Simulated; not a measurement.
Reactions of `C=C[SiH](O)[SiH2]O`.

Computed with an electronic-structure code on PBE0-D4/def2-TZVP structures; ΔE is electronic, products minus reactants. CCSD(T)/CBS is the MP2 limit (def2-TZVPP, def2-QZVPP) plus CCSD(T) − MP2 in def2-TZVPP, frozen cores. This one scheme is used for every species. DFT in def2-TZVPP. B3LYP here is the variant with VWN-RPA as its local correlation; programs differ in this. def2 core potentials past Kr. For Se, Te outer-core shells are correlated without core-valence functions, which leaves a few kJ/mol of doubt a bond. Scalar relativity is left out up to krypton. One conformer a species, not always the lowest.

| reaction | B3LYP-D4 (eV) | CCSD(T)/CBS(def2) (eV) |
| --- | --- | --- |
| `C=C[SiH](O)[SiH2]O` + H₂Te → `O[SiH2][TeH]` + `C=C[SiH2]O` | -0.77 | -0.85 |
| `C=C[SiH](O)[SiH2]O` + `S[SiH2]Cl` → `O[SiH2]S[SiH2]Cl` + `C=C[SiH2]O` | -0.93 | -0.98 |
| `C=C[SiH](O)[SiH2]O` + H₂ → `C=C[SiH2]O` + `O[SiH3]` | -0.31 | -0.34 |
| `C=C[SiH](O)[SiH2]O` + `C[SiH](O)O` → `C=C[Si@@H](O)O[Si@@H](C)O` + `O[SiH3]` | -1.57 | -1.58 |
| `C=C[SiH](O)[SiH2]O` + `[SiH3][SeH]` → `O[SiH2][Se][SiH3]` + `C=C[SiH2]O` | -0.89 | -0.97 |
| `C=C[SiH](O)[SiH2]O` → `C=C[SiH2]O` + `O[SiH]` | 1.71 | 1.74 |
| `C=C[SiH](O)[SiH2]O` + CH₃OH → `CO[SiH](O)[SiH2]O` + `C=C` | -1.09 | -1.07 |
| `C=C[SiH](O)[SiH2]O` → `C=C[SiH](O)O` + `[SiH2]` | 1.94 | 1.94 |
| `C=C[SiH](O)[SiH2]O` + `O[SiH2]F` → `C=C[Si@@H](O)[Si@@H](O)F` + `O[SiH3]` | 0.00 | 0.03 |
| `C=C[SiH](O)[SiH2]O` + HCl → `O[SiH2][SiH](O)Cl` + `C=C` | -1.12 | -1.11 |

Largest T1 diagnostic: 0.016, for `O[SiH]`.

Wall times of runs on species here (2 to 18 atoms): PBE0-D4/def2-TZVPP single point (22 runs), 0.05 to 6.5 s each on 2 to 4 threads, plus one NVIDIA H100 GPU for 4 of the runs; PBE0-D4/def2-TZVP vibrational analysis (15 runs), 0.15 s to 4 min each on 2 to 4 threads. They ran on various AMD EPYC, Arm Neoverse and Intel Xeon processors (where recorded). Some hosts and some GPUs were shared, so the times are rough. The program was a development build.
